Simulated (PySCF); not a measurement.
Lu(CN)3 at several levels of theory

Computed with PySCF 2.14.0 (density fitting, no spin-orbit coupling) at the geometry relaxed with PBE0:

```xyz
7
Lu(CN)3 (singlet in the valence; each metal's 4f electrons, 14 of them, lie in its core potential, out of spins and levels)
Lu    0.0000    0.0000    0.0000
C     2.2911    0.0000    0.0000
N     3.4570    0.0000    0.0000
C    -1.1455    1.9841    0.0000
N    -1.7285    2.9938    0.0000
C    -1.1455   -1.9841    0.0000
N    -1.7285   -2.9939    0.0000
```

```csv
level,basis,state,HOMO (eV),gap (eV),charge on Lu1 (e),population of f-type functions on Lu1 (polarisation alone where 4f lies in the core),dipole about the centre of mass (D),largest force component (eV/Å)
PBE0,"Lu lcecp-1-SVP with ECP60, C def2-SVP, N def2-SVP",singlet,-10.01,6.33,1.34,0.03,0.00,0.01
r2SCAN,the same,singlet,-8.73,4.69,1.34,0.03,0.00,0.63
wB97X,the same,singlet,-12.54,10.97,1.35,0.03,0.00,0.50
BP86,the same,singlet,-8.38,4.00,1.15,0.03,0.00,1.69
B3LYP,the same,singlet,-9.70,5.66,1.23,0.03,0.00,0.21
```

In the lcecp rows the 4f levels are missing from HOMO and gap, and the state counts the valence alone.

Charges are Mulliken's, which hang on the basis. The relaxation used the grid (50, 194), these runs (75, 302) or, all-electron (x2c bases, spin-free X2C Hamiltonian), (99, 590).

What does PBE0 with Lu lcecp-1-TZVP with ECP60, C def2-TZVP, N def2-TZVP give here?

state singlet, HOMO (eV) -10.11, gap (eV) 6.34, charge on Lu1 (e) 1.55, population of f-type functions on Lu1 (polarisation alone where 4f lies in the core) 0.02, dipole about the centre of mass (D) 0.00, largest force component (eV/Å) 0.94. Time: 28 s on 2 threads of Intel(R) Xeon(R) Platinum 8259CL CPU @ 2.50GHz (Skylake/Cascade Lake) (shared host), from free ions and atoms.

In the first row's basis the gap widens with exact exchange: 4.0 to 4.7 eV for BP86, r2SCAN (none); 5.7 to 6.3 eV for B3LYP, PBE0 (a fixed share); 11.0 eV for wB97X (rising or full at long range).

An lcecp potential fixes the number of 4f electrons, so in runs with it no electron can move into or out of that shell.
